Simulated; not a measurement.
Species: the radium ion Ra2+. Configuration: [Rn]. Calculated with a radial shooting solver on a logarithmic mesh with Libxc functionals: scalar-relativistic Kohn-Sham, PBEsol, spin-polarised, spherical densities, point nucleus.

Radial electron density D(r) = 4 pi r^2 rho(r):

r (bohr),D(r) (e/bohr)
0.002018,43.17
0.002779,61.46
0.003827,83.16
0.005228,104.5
0.007199,120.8
0.009835,125.3
0.01354,117.7
0.0185,110.5
0.02548,123.7
0.03509,156.8
0.04794,169.7
0.06602,143.9
0.09019,138.7
0.1242,162.5
0.1711,125.9
0.2337,96.92
0.3218,113.8
0.4396,73.63
0.6055,37.87
0.8338,29.45
1.139,15.50
1.569,8.226
2.143,4.640
2.951,1.317
4.032,0.1483
5.552,0.004525

D(r) has 4 maxima, at r = 0.00930, 0.0450, 0.125, 0.314 bohr, and minima at 0.0185, 0.0800, 0.225 bohr, inside which lie 1.85, 10.93, 30.14 electrons.

Cost: the calculation behind this needed 0.47 s (wall time) on one thread (processor not recorded).
